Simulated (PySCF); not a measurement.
GaI$_{2}$ (SMILES [I][Ga+][I]), charge +1, singlet, at a GFN2-xTB geometry (such geometries of metal compounds can be far from the true shape) (core potentials on I).

The PySCF input:
```python
from pyscf import gto, scf, dft

mol = gto.M(
    atom='''
Ga    0.000000    0.000000    0.000000
I     0.000000    0.000000    2.504453
I    -0.000000   -0.000000   -2.504453
''',
    basis='def2-sv(p)',
    ecp={'I': 'def2-sv(p)'},
    charge=1,
    spin=0,
    verbose=4,
)

mf = dft.RKS(mol)
mf.xc = 'm062x'
mf.kernel()
```

Task: What does this run give for the number of basis functions, total energy, HOMO energy, nuclear repulsion energy, Mulliken (on the basis functions themselves) charges in atom order, HOMO-LUMO gap?

Result: 
| Item | Value |
|---|---|
| number of basis functions | 84 |
| total energy | -2519.6582 Eh |
| HOMO energy | -14.29 eV |
| nuclear repulsion energy | 393.5361 Eh |
| Mulliken (on the basis functions themselves) charges in atom order | Ga1 0.72, I2 0.14, I3 0.14 |
| HOMO-LUMO gap | 6.05 eV |
